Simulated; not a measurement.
U2+, configuration [Rn] 5f4. All-electron calculation, Dirac Kohn-Sham, PBE, spin-unpolarised, spherical densities, finite nucleus; open shells fill j = l - 1/2 first; Fermi nuclear charge, rms radius 5.8571 fm. Program: a radial shooting solver on a logarithmic mesh with Libxc functionals.

Normalised radial functions P(r) = r R(r) (large component), r in bohr:

```
   r/bohr * 6p1/2, o 5f5/2, + 5f7/2 (the largest magnitude, 0.903, reaches the edge; | marks zero, & curves that meet)
 0.002396                             &*
 0.002767                             &*
 0.003221                             &*
  0.00372                             &*
  0.00433                             &*
 0.005001                             & *
 0.005822                             & *
 0.006724                             & *
 0.007828                             & *
  0.00904                             &  *
  0.01052                             &  *
  0.01215                             &   *
  0.01415                             &   *
  0.01634                             &   *
  0.01902                             &    *
  0.02197                             &    *
  0.02558                             &    *
  0.02954                             &    *
  0.03439                             &   *
  0.03971                             &  *
  0.04623                             |&*
  0.05339                             *&
  0.06216                           * |&
  0.07178                        *    | &
  0.08357                       *     |  &
  0.09651                      *      |   &
   0.1124                       *     |    +o
   0.1298                         *   |      &
   0.1511                            *|        &
   0.1745                             |  *      +o
   0.2031                             |       *  +o
   0.2346                             |         * &
   0.2731                             |        * +o
   0.3153                             |    *   o+
   0.3671                            *|     &
    0.424                     *       |o+
   0.4936                *       o+   |
     0.57              *   o+         |
   0.6636            o+   *           |
   0.7664        o+               *   |
   0.8922     o+                      |     *
     1.03    &                        |              *
      1.2    &                        |                      *
    1.385      &                      |                          *
    1.613        &                    |                          *
    1.863           &                 |                       *
    2.168              &              |                  *
    2.504                 &           |            *
    2.915                    &        |       *
    3.367                      +o     |    *
    3.919                        +o   | *
    4.526                          &  |*
    5.269                           & *
    6.086                            &*
```

6p1/2: eigenvalue -40.271 eV, 4 radial nodes at r = 0.0524, 0.155, 0.361, 0.821 bohr, <r> = 1.67 bohr, 90 % of the charge inside 2.41 bohr. 5f5/2: eigenvalue -13.444 eV, 1 radial node at r = 0.436 bohr, <r> = 1.53 bohr, 90 % of the charge inside 2.54 bohr. 5f7/2 (empty): eigenvalue -12.681 eV, 1 radial node at r = 0.442 bohr, <r> = 1.59 bohr, 90 % of the charge inside 2.65 bohr.

The run behind this needed 0.26 s of wall time on one thread (processor not recorded).
